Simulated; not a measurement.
Species: the promethium ion Pm4+. Configuration: [Xe] 4f3. All-electron calculation, scalar-relativistic Kohn-Sham, PBE, spin-polarised, spherical densities, finite nucleus; open shells are filled with parallel spins first (spin-orbit coupling, left out, can overturn this in heavy ions); Fermi nuclear charge, rms radius 4.962 fm. Program: a radial shooting solver on a logarithmic mesh with Libxc functionals.

Normalised radial functions P(r) = r R(r), r in bohr:

```
   r/bohr * 4d up (the largest magnitude, 1.32, reaches the edge; | marks zero)
 0.002568                             *
 0.003956                             *
 0.006044                             *
  0.00931                             *
  0.01423                             *
  0.02191                             |*
  0.03349                             | *
  0.05117                             |   *
  0.07882                             |        *
   0.1204                             |              *
   0.1855                             |             *
   0.2835                             *
   0.4366        *                    |
   0.6672  *                          |
     1.02              *              |
     1.57                          *  |
      2.4                             *
    3.696                             *
    5.648                             *
```

4d up: eigenvalue -175.38 eV, 1 radial node at r = 0.286 bohr, <r> = 0.680 bohr, 90 % of the charge inside 1.02 bohr.

The run behind this took 0.25 s of wall time on one thread of Arm Neoverse V2. The host was shared with other jobs, which can slow a run.
